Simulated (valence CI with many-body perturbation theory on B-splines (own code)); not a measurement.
# Energy levels of Np XLV

Calculated by configuration interaction combined with many-body perturbation theory (CI+MBPT): three valence electrons over a frozen Dirac-Fock core [Kr] 4d10, radial functions for each j: 8 s, 8 p, 9 d, 9 f, 6 g, 3 h, 2 i, with the one-electron correlation potential Σ1, the two-electron term Σ2, the three-electron term Σ3, Breit, model QED; selected CI, second order for the rest, scaled by the run's own slope (own B-spline code, finite nucleus).

No measured spectrum was set against this ion. As an estimate, large intervals hold to a few tenths of a per cent, small ones and those within an open d or f shell to about a per cent. Core correlation moves these levels by up to 6600 cm⁻¹, and in measured spectra 5 to 20 % of such shifts remained as error; rates that hang on mixing are uncertain with them. Only levels of the ground parity were solved; by the run's estimate the other parity begins above the list, which can be wrong where configurations are misplaced.

Levels 1 to 41 of 41, with energies above the lowest level, (4f5/2^3) J=9/2. "Leading %" is the weight of the configuration and term that name the level; weights of strongly mixed levels are sums over their largest components and can fall short, so below about 35 % the name and the second component can differ from the true leading terms, or belong to a minority configuration. In the jj column 3d3/2^4 stands for four electrons in 3d with j = 3/2.

| No. | Configuration | Term | J | E (eV) | Leading % | Second component | g | Leading jj |
| --- | --- | --- | --- | --- | --- | --- | --- | --- |
| 1 | 4f3 | 4I° | 9/2 | 0.000 | 63 | 31 % 4f3 2H° | 0.803 | 4f5/2^3 (96 %) |
| 2 | 4f3 | 2D° | 3/2 | 7.238 | 41 | 37 % 4f3 4F° | 0.780 | 4f5/2^3 (96 %) |
| 3 | 4f3 | 4G° | 5/2 | 11.754 | 45 | 32 % 4f3 2F° | 0.789 | 4f5/2^3 (94 %) |
| 4 | 4f3 | 4I° | 11/2 | 13.663 | 88 | 11 % 4f3 2H° | 0.974 | 4f5/2^2 4f7/2 (98 %) |
| 5 | 4f3 | 2G° | 9/2 | 17.628 | 35 | 27 % 4f3 4I° | 0.996 | 4f5/2^2 4f7/2 (96 %) |
| 6 | 4f3 | 2K° | 13/2 | 19.753 | 47 | 44 % 4f3 4I° | 1.016 | 4f5/2^2 4f7/2 (88 %) |
| 7 | 4f3 | 4F° | 5/2 | 20.226 | 65 | 18 % 4f3 2D° | 0.982 | 4f5/2^2 4f7/2 (98 %) |
| 8 | 4f3 | 4S° | 3/2 | 20.477 | 39 | 30 % 4f3 4F° | 1.303 | 4f5/2^2 4f7/2 (98 %) |
| 9 | 4f3 | 2G° | 7/2 | 20.632 | 53 | 26 % 4f3 4F° | 0.996 | 4f5/2^2 4f7/2 (99 %) |
| 10 | 4f3 | 2K° | 15/2 | 23.305 | 44 | 38 % 4f3 2L° | 1.038 | 4f5/2^2 4f7/2 (90 %) |
| 11 | 4f3 | 4G° | 7/2 | 23.703 | 62 | 21 % 4f3 4F° | 1.059 | 4f5/2^2 4f7/2 (95 %) |
| 12 | 4f3 | 4D° | 1/2 | 26.122 | 61 | 39 % 4f3 2P° | 0.254 | 4f5/2^2 4f7/2 (99 %) |
| 13 | 4f3 | 4D° | 3/2 | 26.271 | 43 | 35 % 4f3 2D° | 1.055 | 4f5/2^2 4f7/2 (94 %) |
| 14 | 4f3 | 4D° | 5/2 | 26.280 | 39 | 33 % 4f3 2D° | 1.106 | 4f5/2^2 4f7/2 (96 %) |
| 15 | 4f3 | 2H° | 11/2 | 26.384 | 41 | 40 % 4f3 2I° | 1.047 | 4f5/2^2 4f7/2 (94 %) |
| 16 | 4f3 | 2H° | 9/2 | 28.314 | 32 | 26 % 4f3 4G° | 1.094 | 4f5/2^2 4f7/2 (79 %) |
| 17 | 4f3 | 4I° | 13/2 | 30.812 | 56 | 41 % 4f3 2K° | 1.030 | 4f5/2 4f7/2^2 (90 %) |
| 18 | 4f3 | 2H° | 9/2 | 34.305 | 40 | 28 % 4f3 4F° | 1.071 | 4f5/2 4f7/2^2 (95 %) |
| 19 | 4f3 | 4I° | 15/2 | 35.071 | 52 | 46 % 4f3 2L° | 1.072 | 4f5/2 4f7/2^2 (79 %) |
| 20 | 4f3 | 4F° | 7/2 | 35.159 | 48 | 40 % 4f3 2G° | 1.075 | 4f5/2 4f7/2^2 (95 %) |
| 21 | 4f3 | 2H° | 11/2 | 35.514 | 71 | 12 % 4f3 4G° | 1.080 | 4f5/2 4f7/2^2 (91 %) |
| 22 | 4f3 | 4S° | 3/2 | 36.586 | 36 | 32 % 4f3 2D° | 1.264 | 4f5/2 4f7/2^2 (96 %) |
| 23 | 4f3 | 4D° | 7/2 | 38.410 | 65 | 18 % 4f3 2F° | 1.285 | 4f5/2^2 4f7/2 (58 %) |
| 24 | 4f3 | 2D° | 5/2 | 38.679 | 70 | 19 % 4f3 4F° | 1.174 | 4f5/2 4f7/2^2 (97 %) |
| 25 | 4f3 | 2H° | 9/2 | 39.300 | 44 | 35 % 4f3 4G° | 1.072 | 4f5/2 4f7/2^2 (89 %) |
| 26 | 4f3 | 4G° | 11/2 | 40.504 | 41 | 36 % 4f3 2I° | 1.099 | 4f5/2 4f7/2^2 (95 %) |
| 27 | 4f3 | 2P° | 1/2 | 40.603 | 61 | 39 % 4f3 4D° | 0.396 | 4f5/2 4f7/2^2 (99 %) |
| 28 | 4f3 | 2I° | 13/2 | 41.485 | 88 | 12 % 4f3 2K° | 1.053 | 4f5/2 4f7/2^2 (99 %) |
| 29 | 4f3 | 2L° | 17/2 | 42.373 | 100 |  | 1.053 | 4f5/2 4f7/2^2 (100 %) |
| 30 | 4f3 | 2D° | 3/2 | 42.645 | 46 | 38 % 4f3 4D° | 1.004 | 4f5/2 4f7/2^2 (96 %) |
| 31 | 4f3 | 2F° | 5/2 | 44.154 | 50 | 31 % 4f3 4D° | 0.988 | 4f5/2 4f7/2^2 (98 %) |
| 32 | 4f3 | 2F° | 7/2 | 47.915 | 41 | 39 % 4f3 2G° | 1.075 | 4f5/2 4f7/2^2 (62 %) |
| 33 | 4f3 | 2G° | 9/2 | 48.140 | 76 | 10 % 4f3 2H° | 1.104 | 4f5/2 4f7/2^2 (68 %) |
| 34 | 4f3 | 2K° | 15/2 | 49.246 | 54 | 29 % 4f3 4I° | 1.079 | 4f7/2^3 (88 %) |
| 35 | 4f3 | 2F° | 7/2 | 50.598 | 56 | 32 % 4f3 2G° | 1.075 | 4f5/2 4f7/2^2 (87 %) |
| 36 | 4f3 | 2G° | 9/2 | 52.785 | 55 | 26 % 4f3 2H° | 1.090 | 4f7/2^3 (72 %) |
| 37 | 4f3 | 2H° | 11/2 | 54.835 | 53 | 30 % 4f3 4G° | 1.111 | 4f7/2^3 (93 %) |
| 38 | 4f3 | 2D° | 3/2 | 54.907 | 46 | 37 % 4f3 2P° | 1.091 | 4f7/2^3 (97 %) |
| 39 | 4f3 | 2D° | 5/2 | 56.315 | 53 | 30 % 4f3 2F° | 1.093 | 4f7/2^3 (52 %) |
| 40 | 4f3 | 2F° | 5/2 | 66.812 | 85 | 10 % 4f3 2D° | 0.909 | 4f5/2 4f7/2^2 (53 %) |
| 41 | 4f3 | 2F° | 7/2 | 68.412 | 67 | 21 % 4f3 2G° | 1.106 | 4f7/2^3 (84 %) |

The ionisation energy to 4f2 3H_4 of the next ion comes out as 2156 eV (NIST: 2140 ± 110 eV (theoretical)). All 41 levels together are meant to be complete up to 71.148 eV.

Run time: the run behind this took 81 s (wall time) on one thread of Intel Xeon at 2.3 GHz. The host was shared with other jobs, which can slow a run.
